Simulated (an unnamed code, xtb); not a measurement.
One start, two levels: Cl2H4O2Si2 (intended: SMILES O[Si@H](Cl)O[SiH2]Cl), torsions set: Cl3-Si2-O4-Si5 = 180 deg, Si2-O4-Si5-Cl6 = 0 deg, H7-O1-Si2-Cl3 = 0 deg.

```xyz
10

O      0.4758    -0.1745     1.7192
Si     0.3485    -1.0631     0.2541
Cl     1.6646    -2.6983     0.2810
O      0.6365    -0.0387    -1.1051
Si    -0.4889     1.2676    -1.0372
Cl    -1.7143     1.0573     0.6487
H      1.1607    -0.6582     2.2461
H     -1.0202    -1.5903     0.1494
H      0.2609     2.5258    -0.9093
H     -1.3235     1.3723    -2.2466
```
Charge 0, spin multiplicity 1.

With GFN2-xTB in xtb the first stationary point (very flat minimum (lowest mode 14 cm⁻¹; its symmetry is not resolved)) lies 1.31 eV below the start; the intended bonds are there; point group C1.

Problem. What does PBE0/def2-TZVP, restricted (unnamed code) give from the same start?

Solution. The same connectivity: the first stationary point (very flat minimum (lowest mode 9 cm⁻¹; its symmetry is not resolved)) lies 1.01 eV below the start; the intended bonds are there; point group C1.
Bond lengths (Å): O1–Si2 1.625, O1–H7 0.959, Si2–Cl3 2.047, Si2–O4 1.622, Si2–H8 1.467, O4–Si5 1.623, Si5–Cl6 2.049, Si5–H9 1.478, Si5–H10 1.475; angles (°): Si2–O1–H7 119.3, O1–Si2–Cl3 110.0, O1–Si2–O4 112.5, O1–Si2–H8 107.4, Cl3–Si2–O4 106.3, Cl3–Si2–H8 110.1, O4–Si2–H8 110.6, Si2–O4–Si5 152.9, O4–Si5–Cl6 110.3, O4–Si5–H9 109.9, O4–Si5–H10 108.6, Cl6–Si5–H9 107.6, Cl6–Si5–H10 108.0, H9–Si5–H10 112.4. PBE0: Another start of this set ends 0.036 eV lower at this level (same bonds; that end against this one: sorted bond angles differing by up to 9°; Cl–Si–O–Si torsions 38/52° against 41/177°; C1). Bonds are judged by distance (1.2 times the sum of covalent radii, 1.32 for bridging hydrogen, 1.5 where pieces are held stiffly; atoms across a flat four-ring of two O, N, S or halogen bridges, and doubly bridged s-block atoms, are not joined).
